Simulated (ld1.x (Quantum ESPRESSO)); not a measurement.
# Building the ultrasoft potential for Hf (Z = 72) (PBEsol, fully relativistic).

* Element: Hf
* Generator: ld1.x (Quantum ESPRESSO) 7.5
* Type: ultrasoft
* Functional: PBEsol
* Relativity: fully relativistic
* Frozen core: [Kr] 4d10
* Valence charge: 26
* Reference configuration: 4f14 5s2 5p6 5d3 6s1 6p0
* Partial waves: 5s (bound): rcut 1.62, rcutus 2.04 bohr; 6s (bound): rcut 1.62, rcutus 2.04 bohr; 5p (bound): rcut 1.70, rcutus 1.76 bohr; 6p (bound, empty): rcut 1.70, rcutus 1.76 bohr; 5d (bound): rcut 1.52, rcutus 1.70 bohr; 5d channel at 0.3 Ry: rcut 1.52, rcutus 1.70 bohr; 4f (bound): rcut 1.04, rcutus 1.24 bohr; 4f channel at 2.7 Ry: rcut 1.04, rcutus 1.24 bohr
* Local potential: all-electron potential smoothed inside 1.52 bohr (lloc = -1)
* Core correction: Bessel-smoothed model core inside 1.30 bohr
* Augmentation charge: built from norm-conserving waves at rcut, not smoothed further

Open shells are filled in proportion to 2j + 1 (rel_dist='average').

All-electron outer shells of the reference configuration (PBEsol, scalar-relativistic, ld1.x):

```csv
shell,level (eV),outermost node (bohr),outermost maximum (bohr)
4p,-377.33,0.25,0.46
4d,-205.14,0.23,0.47
5s,-65.64,0.55,1.01
5p,-34.30,0.60,1.16
4f,-15.48,–,0.45
6s,-4.76,1.37,2.96
5d,-2.00,0.67,1.73
6p,-1.25,1.67,4.20
```

**Question.** Is the overlap operator S = 1 + Σ q|β⟩⟨β| positive definite (Bessel basis up to 400 Ry)?

**Answer.** No: its lowest eigenvalue is -0.019, in the s channel, so the generalised eigenproblem breaks down once the basis is large enough.

**Question.** Tests: 4f14 5s2 5p6 5d2 6s2 6p0; 4f14 5s2 5p6 5d2 6s1 6p0; 4f14 5s2 5p6 5d2 6s0 6p0; 4f14 5s2 5p6 5d0 6s0 6p0; 4f14 5s2 5p6 5d1 6s2 6p0; 4f14 5s2 5p6 5d2 6s1.5 6p0; 4f13 5s2 5p6 5d3 6s2 6p0. Which has the largest error in its energy relative to the reference configuration, and how large is it?

**Answer.** 4f13 5s2 5p6 5d3 6s2 6p0, with -4765 meV (all-electron minus pseudo) on +14.80 eV.

A Bessel basis up to 400 Ry misses an occupied level by 0.75 Ry, so cutoffs and ghosts were not judged. Its overlap operator is not positive definite in a basis up to 400 Ry (lowest eigenvalue s -0.02), so the file is unfit for use: the generalised eigenproblem breaks down once the basis is large enough, and its test numbers describe a broken file. The potential misses its own reference levels by up to 1.0 eV, so it is not fit for use.

Cost: the calculation behind this took 5.7 s on one thread (processor not recorded).
